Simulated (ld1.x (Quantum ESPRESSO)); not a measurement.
Building the ultrasoft potential for sulfur (S) (PBEsol, scalar-relativistic).

sulfur, ultrasoft, made with ld1.x (Quantum ESPRESSO) 7.5 (PBEsol, scalar-relativistic). Core [He], reference 2s2 2p6 3s2 3p4. Waves: 2s (bound): rcut 0.65, rcutus 0.75 bohr; 3s (bound): rcut 0.65, rcutus 0.75 bohr; 2p (bound): rcut 0.75, rcutus 0.95 bohr; 3p (bound): rcut 0.75, rcutus 0.95 bohr. Local part: all-electron potential smoothed inside 0.70 bohr (lloc = -1). Core correction: none. Augmentation charge: PSQ, radius 0.65 bohr.

All-electron outer shells of the reference configuration (PBEsol, scalar-relativistic, ld1.x):

| shell | level (eV) | outermost node (bohr) | outermost maximum (bohr) |
| --- | --- | --- | --- |
| 1s | -2401.74 | – | 0.06 |
| 2s | -211.24 | 0.13 | 0.39 |
| 2p | -156.32 | – | 0.33 |
| 3s | -17.19 | 0.60 | 1.40 |
| 3p | -6.98 | 0.58 | 1.61 |

What the tests gave:

```
Largest excitation error                  : +15 meV (all-electron minus pseudo) for 2s2 2p6 3s2 3p0, out of 7 test configurations
Lowest eigenvalue of the overlap operator : -0.03 (s channel); it is negative, so in a basis up to 400 Ry S is not positive definite and the file is unfit for use
Density cutoff estimated by the generator : 685 Ry
```

The ghost test of this file was not conclusive. Its overlap operator is not positive definite in a basis up to 400 Ry (lowest eigenvalue s -0.03), so the file is unfit for use: the generalised eigenproblem breaks down once the basis is large enough, and its test numbers describe a broken file.

Generation and tests took about 3.1 s on one core of a shared server CPU.
